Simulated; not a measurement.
CHF3Mo⁺, that is Mo(CH)F3 with one electron fewer. Total charge 1; doublet. Geometry PBE-D4/def2-SVP, that of the neutral singlet.

```xyz
6

Mo    0.113   -0.517    0.033
C    -0.257    1.162   -0.076
H    -0.489    2.236   -0.143
F     1.566   -0.589    1.189
F     0.505   -1.011   -1.716
F    -1.438   -1.282    0.712
```

In the def2 sets Mo takes a core potential; there is no spin–orbit coupling.

Question: Estimate the α-spin orbital energies around the gap (eV) with PBE-D4/def2-TZVP, r2SCAN-D4/def2-TZVP, PBE0-D4/def2-TZVP.

Answer: 
```
orbital  PBE-D4/def2-TZVP  r2SCAN-D4/def2-TZVP  PBE0-D4/def2-TZVP
 HOMO−5            -16.93               -17.40             -18.86
 HOMO−4            -16.89               -17.35             -18.78
 HOMO−3            -16.66               -17.13             -18.57
 HOMO−2            -16.55               -17.00             -18.40
 HOMO−1            -14.87               -15.40             -16.55
   HOMO            -14.16               -14.52             -15.77
   LUMO            -10.74               -10.83             -10.08
 LUMO+1            -10.57               -10.61              -9.85
 LUMO+2             -9.28                -9.33              -8.61
 LUMO+3             -8.92                -8.87              -8.24
 LUMO+4             -8.82                -8.79              -8.16
 LUMO+5             -6.13                -5.57              -5.33
 β HOMO            -13.92               -14.29             -15.47
 β LUMO            -13.72               -13.60             -12.94
```

Wall times with 6 atoms in the input: PBE-D4/def2-TZVP single point, 6 s; r2SCAN-D4/def2-TZVP single point, 16 s; PBE0-D4/def2-TZVP single point, 36 s. They ran on 4 threads of Arm Neoverse V2. Launch command: `dft run in.yaml --threads 4 --pin off --events-out ev --progress --plain --max-ram 3916MiB`. Each time covers all that its run computed. The hosts were shared, so the times are rough. The program was a development build.
